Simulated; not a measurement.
C₃H₃ (SMILES C1=C[CH-]1), charge -1, singlet, geometry from GFN2-xTB (a gas-phase anion, which may not be bound at this level), with bond 4-1 at 3.0 times its length.

The program was given this input:
Input:
```yaml
crystal:
  periodic: [false, false, false]
  atoms:
    - {symbol: C, position_ang: [0.12759886, 0.00235050, 0.97980862]}
    - {symbol: C, position_ang: [0.04914638, -0.65013550, -0.42875685]}
    - {symbol: C, position_ang: [0.03020025, 0.65085982, -0.42941053]}
    - {symbol: H, position_ang: [-3.27063038, -0.04644822, 2.35110163]}
    - {symbol: H, position_ang: [-0.09632726, -1.50864710, -1.08261999]}
    - {symbol: H, position_ang: [-0.14020148, 1.50411391, -1.08413373]}
basis:
  gaussian:
    orbitals: 6-31G
hamiltonian:
  xc: hf
total_charge: -1
scf: {lower_state_search: off}
magnetization: {spin_polarized: true}
```

Q: Give the total energy at the level HF/6-31G.

A: -114.954237 Ha. This is a solution without spin polarisation (⟨S²⟩ = 0). Its stability wasn't checked, and with the C–H bond stretched this far a broken-symmetry solution may lie lower.

Q: Give the number of basis functions at the level HF/6-31G.

A: 33

A gas-phase anion may not be bound at this level; its values then depend on the basis.
